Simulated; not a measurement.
PBE against B3LYP (VWN5) for H9Si5 (SMILES [SiH]1[SiH2][SiH2][SiH2][SiH2]1), multiplicity 2. Each level is taken at its own relaxed geometries (where no basis is named, def2-TZVP; DFT functionals carry a dispersion term only where D3 is named).

The structure compared is the lowest at B3LYP (VWN5) among those that both levels reach and that pass the checks made (modes over 15 cm⁻¹, clear bonding, no singlet with degenerate open orbitals and, where defined, T1 under 0.022 for singlets or 0.03 for open shells and <S²> within 0.1 of the pure value). Its geometry at B3LYP (VWN5):

```xyz
14

Si     0.2327     2.0766    -0.1946
Si     1.8053     0.6324     0.7793
Si     1.1021    -1.4863     0.0094
Si    -1.2488    -1.3119    -0.0764
Si    -1.6602     0.8709    -0.8847
H     -0.0313     3.3488     0.5313
H      1.7513     0.6882     2.2660
H      3.1949     0.9570     0.3665
H      1.6312    -1.7053    -1.3632
H      1.5714    -2.5999     0.8736
H     -1.8898    -2.3753    -0.8934
H     -1.7805    -1.4017     1.3098
H     -1.7556     0.8566    -2.3682
H     -2.9225     1.4499    -0.3553
```
Charge 0, spin multiplicity 2.

```tsv
quantity	PBE	B3LYP (VWN5)	PBE − B3LYP (VWN5)
mean Si–H bond (Å)	1.500	1.487	+0.013
mean Si–Si bond (Å)	2.349	2.356	-0.006
highest mode (cm⁻¹)	2153	2208	-55
harmonic zero-point energy (kcal/mol)	46.53	48.24	-1.71
```

The ab initio and DFT runs are unrestricted. Only some starts were tried; other isomers or loose complexes may lie lower. Modes are matched by rank, not by symmetry. 

B3LYP (VWN5) is itself an approximate functional, so these are differences between two approximations. Differences are taken before rounding.
Like structures have the same bonds, angles within 12° and torsions within 30°; open shells and d-metal species must also agree within 0.045 Å and 12 % in the top mode, and such a diatomic may not be both longer by over 0.015 Å and stiffer by over 3 % at one level, to screen out the grossest mismatches of electronic state.
Bonds are judged by distance (1.2 times the sum of covalent radii, 1.32 for bridging hydrogen, 1.5 where pieces are held stiffly; atoms across a flat four-ring of two O, N, S or halogen bridges, and doubly bridged s-block atoms, are not joined).
